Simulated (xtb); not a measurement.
InSi28H36 (central Si replaced) (charge 0, multiplicity 2), GFN2-xTB in xtb. The run did not converge; its last values are not results.

```
xtb start.xyz --ohess tight --gfn 2 --chrg 0 --uhf 1 --iterations 400

# start.xyz
65

In     0.019900    -0.026400     0.004200
Si    -1.363700    -1.362900     1.355300
Si    -1.378200     1.354400    -1.366200
Si     1.390200    -1.356100    -1.361000
Si     1.354200     1.350000     1.346900
Si    -2.719400    -2.711000    -0.002400
Si    -2.705900    -0.002800    -2.714800
Si    -2.700100     0.004600     2.709900
Si    -2.717400     2.719600     0.019300
Si    -0.003200    -2.718300    -2.705000
Si    -0.009400    -2.718700     2.723800
Si     0.005300     2.715100    -2.708300
Si    -0.028800     2.724400     2.705400
Si     2.697800    -2.713100     0.007000
Si     2.710000    -0.011600    -2.714700
Si     2.713900     0.013200     2.722500
Si     2.716400     2.725300    -0.002100
Si    -4.082300    -1.352500    -1.351700
Si    -4.075200     1.348800     1.359800
Si    -1.383000    -4.066400    -1.352600
Si    -1.374400    -1.357700    -4.082200
Si    -1.350500     1.336300     4.063300
Si    -1.350900     4.083200     1.335900
Si     1.352000    -4.070000     1.351400
Si     1.372900    -1.370200     4.076000
Si     1.346500     1.370700    -4.072700
Si     1.353300     4.054500    -1.340700
Si     4.079500    -1.350800     1.368900
Si     4.075500     1.350300    -1.365500
H     -3.566500    -3.545100     0.828300
H     -3.564400     0.838900    -3.555700
H     -3.552700    -0.856300     3.540600
H     -3.558500     3.569200    -0.835400
H      0.844600    -3.561900    -3.555000
H     -0.845900    -3.550600     3.550000
H     -0.842100     3.556000    -3.552500
H      0.844700     3.582600     3.572900
H      3.572400    -3.579200    -0.846300
H      3.551300    -0.838400    -3.580700
H      3.569200     0.852800     3.544900
H      3.547600     3.549100     0.843400
H     -4.909500    -2.180800    -2.202400
H     -4.908300    -0.513800    -0.497000
H     -4.908500     0.527400     0.503800
H     -4.917900     2.191500     2.215500
H     -2.194400    -4.919300    -2.205000
H     -0.510200    -4.923300    -0.523900
H     -2.196100    -2.176600    -4.917900
H     -0.520700    -0.527100    -4.928800
H     -2.195700     2.208100     4.915500
H     -0.511800     0.514900     4.916800
H     -2.216200     4.910000     2.201500
H     -0.522900     4.909800     0.506400
H      0.510700    -4.907700     0.510500
H      2.198400    -4.908100     2.206900
H      0.531000    -0.536300     4.924000
H      2.195100    -2.199900     4.923800
H      0.524900     0.524100    -4.913900
H      2.216000     2.196800    -4.916900
H      0.522000     4.909100    -0.493000
H      2.210100     4.936400    -2.200700
H      4.911100    -2.199600     2.207800
H      4.909000    -0.511600     0.514400
H      4.931100     0.507100    -0.504100
H      4.908500     2.190000    -2.207500
```

The last lines of the output:

```
  Final Singlepoint
```
